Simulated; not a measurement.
Reactions of C$_{2}$H$_{7}$GaSe (`[CH3][Ga]([CH3])[SeH]`).

Gas-phase electronic energies from the program, PBE0-D4/def2-TZVP geometries. CCSD(T)/CBS adds triple-zeta CCSD(T) − MP2 to the extrapolated MP2 energy (def2 sets, frozen cores). This one scheme is used for every species. Functionals use def2-TZVPP. B3LYP here is the variant with VWN-RPA as its local correlation; programs differ in this. def2 core potentials past Kr. For Ga, In, Se outer-core shells are correlated without core-valence functions, which leaves a few kJ/mol of doubt a bond. Scalar relativity is left out up to krypton. One conformer a species, not always the lowest.

```csv
reaction,B3LYP-D4 (eV),PBE0-D4 (eV),ωB97X-V (eV)
`[CH3][Ga]([CH3])[SeH]` + `CO[Si](O)(F)F` → `[CH3][Ga]([F])[SeH]` + `CO[Si](C)(O)F`,0.35,0.36,0.33
`[CH3][Ga]([CH3])[SeH]` + `N=CCl` → `N=C(Cl)[SeH]` + `[CH3][GaH][CH3]`,1.63,1.66,1.64
`[CH3][Ga]([CH3])[SeH]` + `FC[SiH3]` → `FC([SiH3])[SeH]` + `[CH3][GaH][CH3]`,1.65,1.66,1.62
`[CH3][Ga]([CH3])[SeH]` + `[CH3][AlH][SiH3]` → `[CH3][AlH][SiH2][SeH]` + `[CH3][GaH][CH3]`,0.67,0.64,0.63
`[CH3][Ga]([CH3])[SeH]` + ethanol → `CC[SeH]` + `[CH3][Ga]([CH3])[OH]`,0.10,0.16,0.09
`[CH3][Ga]([CH3])[SeH]` + `[InH3]` → `[SeH][InH2]` + `[CH3][GaH][CH3]`,0.01,0.02,0.01
`[CH3][Ga]([CH3])[SeH]` + `C=N` → `N=C[SeH]` + `[CH3][GaH][CH3]`,1.50,1.51,1.50
`[CH3][Ga]([CH3])[SeH]` + `OC(O)(F)[SiH3]` → `OC(F)([SiH3])[SeH]` + `[CH3][Ga]([CH3])[OH]`,0.65,0.75,0.69
`[CH3][Ga]([CH3])[SeH]` + H₂ → `[CH3][GaH][CH3]` + H₂Se,1.09,1.10,1.03
`[CH3][Ga]([CH3])[SeH]` + `FC1C=N1` → `FC1([SeH])C=N1` + `[CH3][GaH][CH3]`,1.81,1.84,1.77
```

(1) Give the CCSD(T)/CBS values in the same order. (Estimate.)

Largest T1 diagnostic: 0.014, for `[InH3]`.

## Answers

(1) The program gave: 0.47, 1.70, 1.66, 0.65, 0.04, -0.03, 1.60, 0.62, 1.13, 1.86 eV.

Wall-clock times of runs on species here (2 to 13 atoms): PBE0-D4/def2-TZVPP single point (24 runs), 0.05 to 5.5 s each on 2 to 4 threads, plus one NVIDIA H100 GPU for one of the runs; PBE0-D4/def2-TZVP vibrational analysis (21 runs), 0.15 s to 3.7 min each on 2 to 4 threads, plus one NVIDIA H100 GPU for one of the runs. They ran on various AMD EPYC and Arm Neoverse processors (where recorded). Some hosts and some GPUs were shared, and the program was a development build.
